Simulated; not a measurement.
Program: an electronic-structure code. Geometries: PBE0-D4/def2-TZVP. ΔE: electronic, gas phase. CBS: MP2 limit from def2 TZ/QZ plus the TZ coupled-cluster correction, frozen cores. This one scheme is used for every species. For Ge outer-core shells are correlated without core-valence functions, which leaves a few kJ/mol of doubt a bond. Scalar relativity is left out up to krypton. Each species was taken in one conformer, which may not be the lowest.

Reaction (ligand exchange at a Ge–C bond): `N#C[CH2][GeH2][F]` + NH₃ → `[NH2][GeH2][F]` + `CC#N`

| level | ΔE (kcal/mol) |
| --- | --- |
| CCSD/def2-SVP | -10.6 |
| MP2/def2-TZVPP | -7.9 |
| CCSD/def2-TZVPP | -8.3 |
| CCSD(T)/def2-TZVPP | -8.0 |

(1) What does CCSD(T)/CBS give? (Estimate.)

Largest T1 diagnostic among the species: 0.012.

## Answers

(1) The calculation gave: -7.8 kcal/mol. The listed levels differ from it by -2.8, -0.1, -0.5, -0.2 kcal/mol.

In def2-TZVPP, CCSD(T) changes the Hartree–Fock value by +3.0 kcal/mol (the triples alone add +0.3 kcal/mol) and MP2 changes it by +3.2 kcal/mol. From BLYP to BHLYP (50 % exact exchange), in def2-TZVPP and without D4, ΔE moves by −0.8 kcal/mol.

CCSD(T)/CBS has its own doubt, a few kJ/mol and more with outer-core shells, so smaller differences from it don't rank the levels.

Wall times of runs on species here (4 to 9 atoms): PBE0-D4/def2-TZVPP single point (4 runs), 0.46 to 2.8 s each; PBE0-D4/def2-TZVP vibrational analysis (4 runs), 7.5 s to 2.2 min each. They ran on 2 to 4 threads of various AMD EPYC, Arm Neoverse and Intel Xeon processors. The hosts were shared, and the program was a development build.
